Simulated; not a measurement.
Redistribution: CBr3Cl + CH2BrF → CHBr3 + CHBrClF

Species: CBr3Cl (tribromochloromethane) `ClC(Br)(Br)Br`, singlet; CH2BrF (bromofluoromethane) `FCBr`, singlet; CHBr3 (bromoform) `BrC(Br)Br`, singlet; CHBrClF (bromochlorofluoromethane) `FC(Cl)Br`, singlet. The partners trade Cl for H; both sit on C, so the bond types are kept.

Shapes, held fixed at every level: PBE0-D4/def2-TZVP. Programs: an electronic-structure code. The zero-point and thermal change to 298 K, harmonic and unscaled (PBE0-D4/def2-TZVP), is +1.1 kJ/mol.

```
              level                   kind  ΔH(298 K) (kJ/mol)  less CCSD(T)/def2-TZVPP core time (sum over the molecules)
      HF/def2-TZVPP           Hartree–Fock               -44.1                    -12.7                                  –
   SPW92/def2-TZVPP                    LDA               -32.3                     -0.9                               11 s
  PBE-D4/def2-TZVPP                    GGA               -30.7                     +0.7                               22 s
B3LYP-D4/def2-TZVPP          global hybrid               -30.9                     +0.5                               51 s
BHLYP-D4/def2-TZVPP          global hybrid               -33.1                     -1.7                               38 s
 PBE0-D4/def2-TZVPP          global hybrid               -33.1                     -1.7                               35 s
     MP2/def2-TZVPP    perturbation theory               -25.1                     +6.3                                  –
 CCSD(T)/def2-TZVPP  coupled cluster or CI               -31.4                      0.0                             12 min
```

The highest level, CCSD(T)/def2-TZVPP, gives ΔH(298 K) = -31.4 kJ/mol; the levels span -44.1 to -25.1. The column of differences is taken from that level and isn't an error. No measured value is set beside it here. Relativity is left out for Br. Outer-core shells of Br are correlated in most correlated rows, in sets that cover them unevenly. Core time is wall time times threads, on shared x86 and Arm servers, and rough.

Run times: 28 timed runs behind this (inputs of 5 atoms) needed 0.45 s to 2.4 min of wall time each (median 3.6 s), on 2 to 4 threads of AMD EPYC 7R13 or Arm Neoverse V1 (where recorded), plus one NVIDIA H100 GPU for 2 of the runs. For example: PBE-D4/def2-TZVPP single point (4 runs), 0.8 to 3.6 s each on 2 to 4 threads; PBE0-D4/def2-TZVP vibrational analysis (4 runs), 14 s to 1.9 min each on 2 to 4 threads, plus one NVIDIA H100 GPU for one of the runs. Each time covers all that its run computed. Some hosts and some GPUs were shared with other jobs. The program was a development build.
